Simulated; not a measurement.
Nb(OEt)5 (C10H25NbO5). Charge 0, multiplicity 3. Geometry PBE-D4/def2-SVP, that of the neutral singlet; atoms count from 1.

Cartesian coordinates in Å:
```
Nb -0.264 -0.106 -0.292
O -0.288 0.607 -2.066
C -0.117 1.516 -3.114
C -0.128 2.962 -2.626
H 0.836 1.294 -3.653
H -0.937 1.357 -3.853
H -0.026 3.664 -3.479
H -1.074 3.186 -2.095
H 0.710 3.149 -1.923
O -0.028 -0.671 1.547
C 0.952 -0.778 2.543
C 1.163 -2.227 2.972
H 1.904 -0.353 2.143
H 0.654 -0.161 3.424
H 1.939 -2.293 3.762
H 0.225 -2.665 3.370
H 1.493 -2.843 2.110
O 1.652 0.201 -0.192
C 2.653 0.505 -1.138
C 2.923 -0.654 -2.091
H 2.376 1.417 -1.717
H 3.583 0.759 -0.578
H 3.744 -0.405 -2.795
H 3.215 -1.563 -1.527
H 2.017 -0.893 -2.684
O -0.919 -1.826 -0.798
C -1.440 -2.948 -0.114
C -2.950 -2.848 0.062
H -1.178 -3.858 -0.701
H -0.942 -3.035 0.880
H -3.345 -3.750 0.572
H -3.216 -1.961 0.673
H -3.456 -2.753 -0.920
O -1.538 1.193 0.325
C -1.911 1.674 1.600
C -1.036 2.844 2.035
H -2.978 1.988 1.548
H -1.840 0.845 2.344
H -1.362 3.233 3.022
H 0.024 2.527 2.122
H -1.091 3.672 1.301
```

In the def2 sets Nb takes a core potential; there is no spin–orbit coupling. Single mean-field runs in def2-TZVP are fitted with def2-universal-jkfit. At PBE0-D4/def2-TZVP a singlet of charge 0 lies 4.54 eV below the triplet at the same geometry.

**Question.** Estimate the Mulliken populations of the heavy atoms from the PBE0/def2-TZVP orbitals of the program.

**Answer.** 
```csv
atom,charge (e),spin (α − β),d electrons
Nb1,1.53,0.85,2.85
O2,-0.47,0.26,–
C3,-0.05,-0.02,–
C4,-0.36,0.00,–
O10,-0.48,0.29,–
C11,-0.02,0.00,–
C12,-0.35,0.02,–
O18,-0.51,0.24,–
C19,0.01,0.00,–
C20,-0.38,0.00,–
O26,-0.58,-0.01,–
C27,0.02,0.00,–
C28,-0.37,0.00,–
O34,-0.52,0.19,–
C35,-0.01,0.01,–
C36,-0.37,0.00,–
```
Mulliken values depend strongly on the basis.

**Question.** Where does the spin sit?

**Answer.** Summed by element: Nb 0.85, O 0.97, C 0.01, H 0.17, of 2 unpaired in all. Largest on single atoms: Nb1 0.85, O10 0.29, O2 0.26.

**Question.** And the Mayer bond orders between heavy atoms (over 0.3)?

**Answer.** Nb1–O2 0.68 (1.91 Å); Nb1–O10 0.67 (1.94 Å); Nb1–O18 0.70 (1.94 Å); Nb1–O26 0.86 (1.91 Å); Nb1–O34 0.77 (1.92 Å); O2–C3 1.02 (1.40 Å); C3–C4 1.01 (1.53 Å); O10–C11 1.01 (1.40 Å); C11–C12 1.00 (1.53 Å); O18–C19 0.99 (1.41 Å); C19–C20 1.01 (1.52 Å); O26–C27 0.98 (1.41 Å); C27–C28 1.01 (1.52 Å); O34–C35 0.98 (1.41 Å); C35–C36 1.00 (1.52 Å).
